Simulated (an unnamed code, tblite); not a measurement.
Species of one formula, C₂H₆F₁₂FeP₄ (singlet), each relaxed with PBE-D4/def2-SVP in the unnamed code.

The xTB rows come from tblite. Correlated methods freeze 39 core orbitals; core or outer-core shells of Fe are correlated, in sets that lack core-valence functions. Single mean-field runs in def2-TZVP are fitted with def2-universal-jkfit.

A: At MP2/def2-SVP, B2PLYP/def2-TZVP the test of the restricted singlet for broken spin symmetry was undecided. B: At MP2/def2-SVP, B2PLYP/def2-TZVP the test of the restricted singlet for broken spin symmetry was undecided.

Other spin states weren't relaxed.

A: trans-FeMe2(PF3)4 (C₂H₆F₁₂FeP₄)

B: cis-FeMe2(PF3)4 (C2H6F12FeP4)

Estimate which lies lowest at each level, and how far above it the others are (eV).


| level | A | B |
| --- | --- | --- |
| GFN1-xTB | 0.23 | 0.00 |
| GFN2-xTB | 0.19 | 0.00 |
| HF/STO-3G | 0.43 | 0.00 |
| HF/def2-SVP | 0.12 | 0.00 |
| PBE-D4/def2-SVP | 0.32 | 0.00 |
| PBE-D4/def2-TZVP | 0.31 | 0.00 |
| r2SCAN-D4/def2-TZVP | 0.30 | 0.00 |
| PBE0-D4/def2-SVP | 0.26 | 0.00 |
| PBE0-D4/def2-TZVP | 0.24 | 0.00 |
| B2PLYP/def2-TZVP | 0.48 | 0.00 |
| RPA@PBE/def2-SVP | 0.35 | 0.00 |
| MP2/def2-SVP | 0.38 | 0.00 |
Point groups (tolerance 0.1 Å): A C2, B not assigned. A and B have the same bonds, so they are conformers or stereoisomers.

The unnamed code was a development build.
